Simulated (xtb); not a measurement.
xtb input (GFN2-xTB):

```bash
xtb mol.xyz --gfn 2 --sp --chrg 0 --uhf 0
```
mol.xyz:
```
2

N     -0.00000000    -0.00000000    -1.01096879
P      0.00000000     0.00000000     0.47178544
```

End of the output:

```
         :::::::::::::::::::::::::::::::::::::::::::::::::::::
         ::                     SUMMARY                     ::
         :::::::::::::::::::::::::::::::::::::::::::::::::::::
         :: total energy              -5.392376542854 Eh    ::
         :: gradient norm              0.055213240024 Eh/a0 ::
         :: HOMO-LUMO gap              3.127406209313 eV    ::
         ::.................................................::
         :: SCC energy                -5.447432250286 Eh    ::
         :: -> isotropic ES            0.004923541263 Eh    ::
         :: -> anisotropic ES          0.006450794557 Eh    ::
         :: -> anisotropic XC          0.010947535059 Eh    ::
         :: -> dispersion             -0.000570758696 Eh    ::
         :: repulsion energy           0.055055707432 Eh    ::
         :: add. restraining           0.000000000000 Eh    ::
         :: total charge              -0.000000000000 e     ::
         :::::::::::::::::::::::::::::::::::::::::::::::::::::

           -------------------------------------------------
          |                Property Printout                |
           -------------------------------------------------

    * Orbital Energies and Occupations

         #    Occupation            Energy/Eh            Energy/eV
      -------------------------------------------------------------
         1        2.0000           -0.6655090             -18.1094
         2        2.0000           -0.5365763             -14.6010
         3        2.0000           -0.4414795             -12.0133
         4        2.0000           -0.4414795             -12.0133
         5        2.0000           -0.4125343             -11.2256 (HOMO)
         6                         -0.2976042              -8.0982 (LUMO)
         7                         -0.2976042              -8.0982
         8                         -0.0641571              -1.7458
         9                         -0.0239169              -0.6508
        10                         -0.0239169              -0.6508
        11                          0.1355122               3.6875
        12                          0.1355122               3.6875
        13                          0.9213571              25.0714
      -------------------------------------------------------------
                  HL-Gap            0.1149301 Eh            3.1274 eV
             Fermi-level           -0.3550692 Eh           -9.6619 eV

     #   Z          covCN         q      C6AA      α(0)
Note: The following floating-point exceptions are signalling: IEEE_DENORMAL
normal termination of xtb
     1   7 N        0.861    -0.174    25.046     7.265
     2  15 P        0.861     0.174   178.373    24.822

 Mol. C6AA /au·bohr⁶  :        332.781087
 Mol. C8AA /au·bohr⁸  :      14956.791196
 Mol. α(0) /au        :         32.087503

Wiberg/Mayer (AO) data.
largest (>0.10) Wiberg bond orders for each atom

 ---------------------------------------------------------------------------
     #   Z sym  total        # sym  WBO       # sym  WBO       # sym  WBO
 ---------------------------------------------------------------------------
     1   7 N    3.136 --     2 P    3.136
     2  15 P    3.136 --     1 N    3.136
 ---------------------------------------------------------------------------

Topologies differ in total number of bonds
Writing topology from bond orders to xtbtopo.mol

molecular dipole:
                 x           y           z       tot (Debye)
 q only:        0.000       0.000       0.488
   full:       -0.000       0.000       0.762       1.938
molecular quadrupole (traceless):
                xx          xy          yy          xz          yz          zz
 q only:        0.249       0.000       0.249       0.000       0.000      -0.497
  q+dip:        0.113       0.000       0.113      -0.000       0.000      -0.226
   full:        1.407       0.000       1.407       0.000       0.000      -2.815

           -------------------------------------------------
          | TOTAL ENERGY               -5.392376542854 Eh   |
          | GRADIENT NORM               0.055213240024 Eh/α |
          | HOMO-LUMO GAP               3.127406209313 eV   |
           -------------------------------------------------

------------------------------------------------------------------------
------------------------------------------------------------------------
 total:
 SCF:
```
